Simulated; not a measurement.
A geometry relaxed with B3LYP-D3(BJ)/def2-TZVP run with an electronic-structure code, charge 0, multiplicity 1:

```xyz
4

C     -0.1253     0.0017     0.0053
Si     1.5791    -0.0146    -0.0663
H     -0.7203     0.9136     0.0151
H     -0.7335    -0.9007     0.0460
```

### Question
Write the SMILES and the bond lengths and angles.

### Answer
`C=[Si]`
Bond lengths (Å): C1–Si2 1.706, C1–H3 1.089, C1–H4 1.089. Angles (°): Si2–C1–H3 123.7, Si2–C1–H4 123.5, H3–C1–H4 112.9.
